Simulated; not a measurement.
The gradient vanishes at this geometry of F2H2Si3 (point group C2v).

```xyz
7

F     -2.0854    -0.3372     1.2382
F     -2.0699    -0.3275    -1.2668
Si     1.0678    -0.9250     0.0028
Si     0.7254     1.2118     0.0093
Si    -1.0726    -0.1718    -0.0075
H      2.0874    -2.0337     0.0051
H      1.3474     2.5834     0.0188
```
Charge 0, spin multiplicity 1.

**Question.** Is this stationary point a minimum or a saddle point for PBE/def2-TZVP, restricted as run? Give the evidence from the Hessian.

**Answer.** Minimum. Modes (cm⁻¹): 112, 182, 233, 274, 280, 351, 422, 427, 550, 553, 640, 852, 861, 2088, 2093.
